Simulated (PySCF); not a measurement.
**SiGeH7NO3**

SiGeH7NO3 is a small molecule, neutral, singlet. The structure, one conformer, was relaxed in the gas phase by PBE0-D3(BJ)/def2-SVP. No frequency run checks that it is a minimum.

SMILES: [OH][Ge]([OH])([OH])[NH][SiH3]

Coordinates in Å:
```
O1      1.536    0.272    1.535
Ge2     0.501   -0.794    0.582
O3     -0.830   -1.114    1.688
O4      1.272   -2.309    0.120
N5      0.035   -0.062   -0.999
Si6    -0.901    1.385   -1.242
H7      2.226    0.688    1.007
H8     -0.740   -0.590    2.493
H9      1.240   -2.958    0.831
H10     0.159   -0.702   -1.779
H11    -0.881    2.127    0.053
H12    -2.321    1.117   -1.630
H13    -0.296    2.237   -2.312
```

Shieldings: GIAO PBE0/pcSseg-1. Shifts are against computed references at the same level: H TMS (σ 31.27 ppm), Si TMS (σ 352.0 ppm). Core levels by delta-SCF with SCAN, pcX-2 on the ionised atom and pcseg-1 elsewhere, spin-free X2C (2p3/2 is the spin-free 2p value less a third of a first-order spin-orbit splitting); from the vacuum level, for chosen atoms.

Problem. Give the shieldings and core levels atom by atom.

Solution. 
```csv
atoms,bonded to,σ (ppm),δ (ppm),core level (eV)
O1,1 Ge + 1 H,280.8,-,1s 538.33
Ge2,1 N + 3 O,1314.9,-,-
O3,1 Ge + 1 H,289.2,-,1s 538.35
O4,1 Ge + 1 H,283.9,-,1s 538.37
N5,1 Ge + 1 Si + 1 H,249.7,-,1s 404.46
Si6,1 N + 3 H,405.1,-53.1,2p3/2 107.18
H7,1 O,30.21,1.06,-
H8,1 O,29.82,1.45,-
H9,1 O,30.01,1.26,-
H10,1 N,31.04,0.22,-
H11 H12 H13,1 Si,26.56,4.71,-
```

Values are those of this one static structure, with the three H of a rotating XH3 group averaged; atoms that internal rotation interchanges would show their mean in an NMR spectrum.

Problem. By CAM-B3LYP/def2-SVPD (TDDFT singlets, Tamm-Dancoff triplets, ionisation by delta-SCF), where does absorption start, and what does vertical ionisation take?

Solution. The lowest singlet lies at 6.32 eV (f 0.016), the strongest of the first 6 at 7.89 eV (f 0.131), the lowest triplet at 5.95 eV; vertical ionisation takes 10.01 eV.

Shieldings and excitations lack spin-orbit coupling, which matters at and next to atoms heavier than Zn.

The 3 runs behind this took 84 s in all, one thread each of AMD EPYC 9R45 96-Core on a shared host, launched as `OMP_NUM_THREADS=1 python cluster_run.py task.json out`.
